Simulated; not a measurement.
Input:

Input:
```yaml
crystal:
  periodic: [false, false, false]
  atoms:
    - {symbol: Cu, position_ang: [-0.00000000, -0.00000000, -0.41803296]}
    - {symbol: F, position_ang: [0.00000000, 0.00000000, 1.34699509]}
basis:
  gaussian:
    orbitals: def2-TZVPD
hamiltonian:
  xc: {name: r2SCAN0}
magnetization: {spin_polarized: true, initial_magnetization: 2}
output: {forces: true}
```

Problem. Which total energy does the run end on?

Solution. -1740.23089 Eh (r2SCAN0/def2-TZVPD). The basis has 88 functions.

This is the triplet set in the input (⟨S²⟩ = 2.003), an excited state: the ground state of CuF is a closed-shell singlet, which this run did not compute.
